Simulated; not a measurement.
Reaction (formal exchange of groups at the Si–C bond): `N=C(S)[SiH2]O` + `C#C[BH][ZnH]` → `O[SiH2][BH][ZnH]` + `C#CC(=N)S`

Calculated with an electronic-structure code (gas phase, PBE0-D4/def2-TZVP geometries, no zero-point term in ΔE). CCSD(T)/CBS adds triple-zeta CCSD(T) − MP2 to the extrapolated MP2 energy (def2 sets, frozen cores). Functionals use def2-TZVPP. B3LYP here is the variant with VWN-RPA as its local correlation; programs differ in this. Scalar relativity is left out up to krypton. Each species was taken in one conformer, which may not be the lowest.

| level | ΔE (kcal/mol) | difference from CCSD(T)/CBS |
| --- | --- | --- |
| PBE-D4 | 22.7 | -0.6 |
| r2SCAN-D4 | 24.4 | 1.1 |
| PBE0-D4 | 22.5 | -0.8 |
| B3LYP-D4 | 24.1 | 0.8 |
| ωB97X-V | 22.6 | -0.7 |
| ωB97M-V | 24.5 | 1.2 |
| B2PLYP | 24.1 | 0.8 |
| PBE | 22.5 | -0.8 |
| r2SCAN | 24.3 | 1.0 |
| PBE0 | 22.3 | -1.0 |
| B3LYP | 23.7 | 0.4 |
| HF/def2-TZVPP | 23.2 | -0.1 |
| MP2/def2-TZVPP | 23.6 | 0.3 |
| SCS-MP2/def2-TZVPP | 22.9 | -0.4 |
| CCSD/def2-TZVPP | 22.5 | -0.8 |
| CCSD(T)/def2-TZVPP | 23.0 | -0.3 |
| HF/def2-QZVPP | 23.4 | 0.1 |
| MP2/def2-QZVPP | 23.8 | 0.5 |
| SCS-MP2/def2-QZVPP | 23.1 | -0.2 |
| HF/CBS(def2) | 23.4 | 0.1 |
| MP2/CBS(def2) | 23.9 | 0.6 |
| CCSD/CBS(def2) | 22.8 | -0.5 |
| CCSD(T)/CBS | 23.3 | 0 |

Largest T1 diagnostic among the species: 0.016.

CCSD(T)/CBS has its own doubt, a few kJ/mol, so smaller differences from it don't rank the levels.

Wall times of runs on species here (7 to 10 atoms): PBE-D4/def2-TZVPP single point (4 runs), 2 to 2.8 s each; r2SCAN-D4/def2-TZVPP single point (4 runs), 3.8 to 6 s each; MP2/def2-QZVPP single point (2 runs), 23 s each; CCSD(T)/def2-TZVPP single point (2 runs), 92 s to 2.4 min each. They ran on 2 to 4 threads of Arm Neoverse V1 or Arm Neoverse V2. The hosts were shared, so the times are rough. The program was a development build.
